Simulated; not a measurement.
The numbers below are computed, except where a source is named.
All-electron atom: the radium ion Ra4+ in [Hg] 6p2 6d2 (not the ground configuration).

Level of theory: scalar-relativistic Kohn-Sham, RPBE, spin-unpolarised, spherical densities, finite nucleus; Fermi nuclear charge, rms radius 5.7211 fm (a radial shooting solver on a logarithmic mesh with Libxc functionals).

Energy parts (eV):
total: -679158.47
kinetic: 784340.88
electron-nucleus: -1703831.78
Hartree: 252178.51
exchange-correlation: -11846.08

Orbitals (lengths in bohr, moments of r in powers of bohr; r(max) is where P^2 peaks):
orbital	occ.	eigenvalue (eV)	r(max)
1s	2	-104167.2	0.008784
2s	2	-19181.53	0.05166
2p	6	-16176.95	0.04364
3s	2	-4790.923	0.1459
3p	6	-3946.330	0.1476
3d	10	-3161.116	0.1204
4s	2	-1207.975	0.3260
4p	6	-931.4615	0.3463
4d	10	-635.4898	0.3502
4f	14	-315.6205	0.3080
5s	2	-284.8457	0.6888
5p	6	-202.2125	0.7650
5d	10	-111.3549	0.8793
6s	2	-73.6877	1.487
6p	2	-53.0118	1.752
5f	0	-33.5156	1.271
6d	2	-31.4581	2.300
7s	0	-29.0444	3.128

The highest occupied level is 6d at -31.458 eV. The configuration is held as typed, so some empty levels lie below it. The electron density at the nucleus is 4.852e+06 e/bohr^3 (large components only).

Time and hardware: the calculation behind this needed 0.18 s (wall time) on one thread (processor not recorded).
